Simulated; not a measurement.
A set of 12 reactions (ligand exchange), with CCSD(T)/CBS values in kJ/mol:

| reaction | ΔE |
| --- | --- |
| `[CH3][GeH]([CH3])[SH]` + H–F → `[CH3][GeH]([F])[SH]` + CH₄ | -79.8 |
| `CB(F)C[SiH3]` + CH₃OH → `COB(C)F` + `C[SiH3]` | -124.0 |
| `F[SiH](Cl)N[SiH3]` + CH₃SH → `CS[SiH3]` + `N[SiH](F)Cl` | -1.7 |
| `C=N[CH](O)[GeH3]` + `N[SiH](F)F` → `F[SiH](F)[NH][GeH3]` + `C=NCO` | -36.2 |
| `C[SiH2][SiH2]N` + `[NH2][ZnH]` → `C[SiH2][NH][ZnH]` + `N[SiH3]` | -74.7 |
| `C[NH][AlH][SiH3]` + `[OH][In]([Cl])[O][SiH3]` → `[SiH3][O][In]([Cl])[O][SiH3]` + `C[NH][AlH2]` | -92.1 |
| `C[O][Sb]([F])[SiH3]` + CH₃OH → `C[O][Sb]([SiH3])[O]C` + H–F | 27.8 |
| `C[Si](C)(C)[AlH2]` + `BN[SiH2]C` → `BN([SiH2]C)[Si](C)(C)C` + `[AlH3]` | -70.9 |
| `N[SiH](O)[GaH2]` + HCl → `N[SiH](O)Cl` + `[GaH3]` | -108.7 |
| `C[O][SnH2][SH]` + PH₃ → `[PH2][SnH2][SH]` + CH₃OH | -14.1 |
| `B[As](N)[GaH2]` + `CO[SiH2]S` → `BS[SiH2]OC` + `N[AsH][GaH2]` | -35.9 |
| `C=N[SiH](O)[SiH3]` + NH₃ → `C=N[SiH](N)[SiH3]` + H₂O | 42.3 |

Gas-phase electronic energies from the program, PBE0-D4/def2-TZVP geometries. CCSD(T)/CBS is the MP2 limit (def2-TZVPP, def2-QZVPP) plus CCSD(T) − MP2 in def2-TZVPP, frozen cores. This one scheme is used for every species. Functionals use def2-TZVPP. def2 core potentials past Kr. For As, Ga, Ge, In, Sb, Sn outer-core shells are correlated without core-valence functions, which leaves a few kJ/mol of doubt a bond. Scalar relativity is left out up to krypton. One conformer a species, not always the lowest.

(1) Give the mean, mean absolute and largest difference (level minus CCSD(T)/CBS, kJ/mol) for: r2SCAN-D4, ωB97X-V, ωB97M-V, PBE, r2SCAN, PBE0, HF/def2-TZVPP, MP2/def2-TZVPP, CCSD(T)/def2-TZVPP, HF/def2-QZVPP, MP2/def2-QZVPP, HF/CBS(def2), MP2/CBS(def2), CCSD/CBS(def2). (Estimate.)

The largest T1 diagnostic in the set is 0.016, for `[NH2][ZnH]` (customary mark 0.02).

CCSD(T)/CBS is a level of theory with its own doubt, and the functionals carry their triple-zeta basis error, so these figures describe this set and don't rank the functionals.

Answers

(1) The program gave:
```csv
level,mean,mean absolute,largest
r2SCAN-D4,1.1,6.0,-15.1
ωB97X-V,-0.2,4.7,-13.1
ωB97M-V,-2.0,4.2,10.3
PBE,8.8,13.6,35.7
r2SCAN,1.5,6.9,-16.5
PBE0,4.8,9.4,27.3
HF/def2-TZVPP,-8.4,17.0,-32.1
MP2/def2-TZVPP,-3.6,4.4,-9.5
CCSD(T)/def2-TZVPP,-0.2,1.7,-3.4
HF/def2-QZVPP,-9.0,18.1,-34.9
MP2/def2-QZVPP,-3.6,4.1,-10.4
HF/CBS(def2),-9.0,18.2,-35.3
MP2/CBS(def2),-3.3,4.5,-9.5
CCSD/CBS(def2),-0.7,2.0,-4.3
```

Wall times of runs on species here (2 to 24 atoms): PBE0-D4/def2-TZVPP single point (45 runs), 0.15 to 18 s each on 2 to 5 threads, plus one NVIDIA H100 GPU for 2 of the runs; wB97X-V/def2-TZVPP single point (45 runs), 0.4 to 36 s each on 2 to 5 threads, plus one NVIDIA H100 GPU for 2 of the runs; MP2/def2-QZVPP single point (28 runs), 6.5 to 55 s each on 2 to 5 threads, plus one NVIDIA H100 GPU for 3 of the runs; PBE0-D4/def2-TZVP vibrational analysis (41 runs), 0.8 s to 5.8 min each on 2 to 4 threads, plus one NVIDIA H100 GPU for 2 of the runs. They ran on various AMD EPYC, Arm Neoverse and Intel Xeon processors (where recorded). Some hosts and some GPUs were shared, and the program was a development build.
